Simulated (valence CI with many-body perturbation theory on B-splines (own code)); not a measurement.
The numbers below are computed, except where a source is named.
Level structure of Sg73+

Method: relativistic CI+MBPT: five valence electrons over a frozen Dirac-Fock core [Ar] 3d10, a basis of 9 s, 9 p, 8 d, 6 f, 3 g, 1 h functions for each j, with the one-electron correlation potential Σ1, the two-electron term Σ2, the three-electron term Σ3, Breit, model QED; selected CI, second order for the rest, scaled by the run's own slope (own B-spline code, finite nucleus).

The last digits are not significant, and no measured levels were compared; by estimate large intervals hold to a few tenths of a per cent, small ones and those within an open d or f shell to about a per cent. Among the levels kept, up to 700 cm⁻¹ of a level comes from second order outside the variational space, and about a tenth of that is noise between levels of different J, which matters for small intervals.

Levels 1 to 33 of 33, with energies above the lowest level, (4s^2 4p1/2^2 4p3/2) J=3/2. "Leading %" is the weight of the configuration and term that name the level; weights of strongly mixed levels are sums over their largest components and can fall short. In the jj column 3d3/2^4 stands for four electrons in 3d with j = 3/2.

```
No.  Configuration  Term    J  E (eV)  Leading %     Second component                      Leading jj
  1        4s2 4p3   2P°  3/2     0.0         49     28 % 4s2 4p3 2D°      4s^2 4p1/2^2 4p3/2 (100 %)
  2     4s2 4p2 4d    2D  3/2   274.6         43   32 % 4s2 4p2 4d 4F      4s^2 4p1/2^2 4d3/2 (100 %)
  3     4s2 4p2 4d    2D  5/2   416.9         36   19 % 4s2 4p2 4d 4D      4s^2 4p1/2^2 4d5/2 (100 %)
  4        4s2 4p3   4S°  3/2   675.2         55     44 % 4s2 4p3 2D°      4s^2 4p1/2 4p3/2^2 (100 %)
  5        4s2 4p3   2D°  5/2   682.8         97                            4s^2 4p1/2 4p3/2^2 (97 %)
  6        4s2 4p3   2P°  1/2   695.2        100                           4s^2 4p1/2 4p3/2^2 (100 %)
  7     4s2 4p2 4f   2F°  5/2   712.6         40  29 % 4s2 4p2 4f 4G°       4s^2 4p1/2^2 4f5/2 (97 %)
  8     4s2 4p2 4f   2F°  7/2   756.9         37  17 % 4s2 4p2 4f 4F°      4s^2 4p1/2^2 4f7/2 (100 %)
  9         4s 4p4    4P  5/2   870.1         67       31 % 4s 4p4 2D       4s 4p1/2^2 4p3/2^2 (97 %)
 10         4s 4p4    2S  1/2   895.6         62       23 % 4s 4p4 4P       4s 4p1/2^2 4p3/2^2 (94 %)
 11         4s 4p4    2P  3/2   897.2         47       31 % 4s 4p4 2D       4s 4p1/2^2 4p3/2^2 (89 %)
 12     4s2 4p2 4d    4F  5/2   947.5         46   44 % 4s2 4p2 4d 2F   4s^2 4p1/2 4p3/2 4d3/2 (99 %)
 13     4s2 4p2 4d    4F  3/2   949.3         40   26 % 4s2 4p2 4d 4D   4s^2 4p1/2 4p3/2 4d3/2 (98 %)
 14     4s2 4p2 4d    4D  1/2   949.3         80   13 % 4s2 4p2 4d 2P   4s^2 4p1/2 4p3/2 4d3/2 (99 %)
 15     4s2 4p2 4d    2G  7/2   956.7         57   25 % 4s2 4p2 4d 2F   4s^2 4p1/2 4p3/2 4d3/2 (99 %)
 16     4s2 4p2 4d    2D  5/2   981.6         38   24 % 4s2 4p2 4d 2F   4s^2 4p1/2 4p3/2 4d3/2 (98 %)
 17     4s2 4p2 4d    2D  3/2   985.9         36   26 % 4s2 4p2 4d 2P   4s^2 4p1/2 4p3/2 4d3/2 (91 %)
 18     4s2 4p2 4d    2P  1/2   987.0         39   32 % 4s2 4p2 4d 4P   4s^2 4p1/2 4p3/2 4d3/2 (95 %)
 19     4s2 4p2 4d    4D  7/2  1076.7         49   36 % 4s2 4p2 4d 4F  4s^2 4p1/2 4p3/2 4d5/2 (100 %)
 20     4s2 4p2 4d    2G  9/2  1086.5         65   35 % 4s2 4p2 4d 4F  4s^2 4p1/2 4p3/2 4d5/2 (100 %)
 21     4s2 4p2 4d    2P  3/2  1088.8         48   23 % 4s2 4p2 4d 4P   4s^2 4p1/2 4p3/2 4d5/2 (99 %)
 22     4s2 4p2 4d    2F  5/2  1092.0         39   26 % 4s2 4p2 4d 2D   4s^2 4p1/2 4p3/2 4d5/2 (99 %)
 23     4s2 4p2 4d    4P  5/2  1106.7         41   37 % 4s2 4p2 4d 2D   4s^2 4p1/2 4p3/2 4d5/2 (98 %)
 24     4s2 4p2 4d    2F  7/2  1109.9         68   17 % 4s2 4p2 4d 4F   4s^2 4p1/2 4p3/2 4d5/2 (99 %)
 25     4s2 4p2 4d    2D  3/2  1114.2         60   23 % 4s2 4p2 4d 2P   4s^2 4p1/2 4p3/2 4d5/2 (99 %)
 26     4s2 4p2 4d    2P  1/2  1116.1         55   38 % 4s2 4p2 4d 2S   4s^2 4p1/2 4p3/2 4d5/2 (98 %)
 27      4s 4p3 4d   4D°  5/2  1141.4         29   16 % 4s 4p3 4d 6D°   4s 4p1/2^2 4p3/2 4d3/2 (98 %)
 28      4s 4p3 4d   4D°  3/2  1142.2         29   19 % 4s 4p3 4d 6D°   4s 4p1/2^2 4p3/2 4d3/2 (98 %)
 29      4s 4p3 4d   4P°  1/2  1143.0         48   24 % 4s 4p3 4d 6D°   4s 4p1/2^2 4p3/2 4d3/2 (99 %)
 30      4s 4p3 4d   2F°  7/2  1150.7         26   22 % 4s 4p3 4d 4F°   4s 4p1/2^2 4p3/2 4d3/2 (98 %)
 31      4s 4p3 4d   2D°  3/2  1165.9         34   14 % 4s 4p3 4d 4D°   4s 4p1/2^2 4p3/2 4d3/2 (93 %)
 32      4s 4p3 4d   2F°  5/2  1173.3         36   20 % 4s 4p3 4d 4G°   4s 4p1/2^2 4p3/2 4d3/2 (95 %)
 33      4s 4p3 4d   4D°  1/2  1174.7         44   30 % 4s 4p3 4d 2P°   4s 4p1/2^2 4p3/2 4d3/2 (95 %)
```

The ionisation energy to 4s2 4p2 3P_0 of the next ion comes out as 5681.4 eV (NIST: 5680 ± 90 eV (theoretical)). All 33 levels together are meant to be complete up to 1212.5 eV.

A run of the calculation behind this needed 1.8 min of wall time on one thread of Arm Neoverse N1. The host was shared, so the time is rough.
